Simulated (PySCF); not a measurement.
C2H3BBr2, SMILES B(Br)(C=C)Br (PBE0/def2-SVP optimised geometry):

```
8

B     -1.184     0.223     0.000
Br    -2.127     1.886     0.000
Br    -2.204    -1.398    -0.001
C      0.359     0.223     0.000
C      1.109    -0.891    -0.005
H      0.868     1.194     0.003
H      2.204    -0.854    -0.006
H      0.650    -1.886    -0.008
```

Method: PBE0/def2-TZVP (PySCF).

What are the frontier orbital energies and the dipole moment?

HOMO-2 -8.64 eV, HOMO-1 -8.41 eV, HOMO -8.22 eV, LUMO -2.41 eV, LUMO+1 0.87 eV; dipole moment 1.96 D.

On the same geometry PySCF with PBE/def2-TZVP gives HOMO-2 -7.37 eV, HOMO-1 -7.28 eV, HOMO -6.95 eV, LUMO -3.26 eV, LUMO+1 -0.22 eV; dipole moment 1.79 D.

Meta-Löwdin charges at PBE0/def2-TZVP: B1 0.08, Br2 -0.04, Br3 -0.05, C4 -0.21, C5 -0.16, H6 0.13, H7 0.13, H8 0.13.
